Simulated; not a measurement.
Problem. U XXXI, 62 electrons, occupied as [Kr] 4d10 4f14 5s2. Method: scalar-relativistic Kohn-Sham, PBE, spin-polarised, spherical densities, finite nucleus; Fermi nuclear charge, rms radius 5.8571 fm; computed with a radial shooting solver on a logarithmic mesh with Libxc functionals. Some entries of the table are withheld. Estimate them.

| orbital | occ. | eigenvalue (eV) | r(max) (bohr) |
|---|---|---|---|
| 1s | 2 | -116794.1 | 0.008131 |
| 2s | 2 | (1) | (2) |
| 2p | 6 | -18885.46 | 0.04126 |
| 3s | 2 | -6310.799 | 0.1366 |
| 3p | 6 | (3) | 0.1393 |
| 3d | 10 | -4413.663 | 0.1138 |
| 4s | 2 | -2204.692 | 0.3032 |
| 4p | 6 | -1869.076 | 0.3234 |
| 4d | 10 | -1531.727 | 0.3253 |
| 4f | 14 | -1176.295 | 0.2803 |
| 5s | 2 | (4) | 0.6039 |

Solution. 
(1) 2s eigenvalue (eV): -22537.84
(2) 2s r(max) (bohr): 0.04831
(3) 3p eigenvalue (eV): -5295.168
(4) 5s eigenvalue (eV): -1044.555

Timing: the run behind this needed 0.23 s of wall time on one thread (processor not recorded).
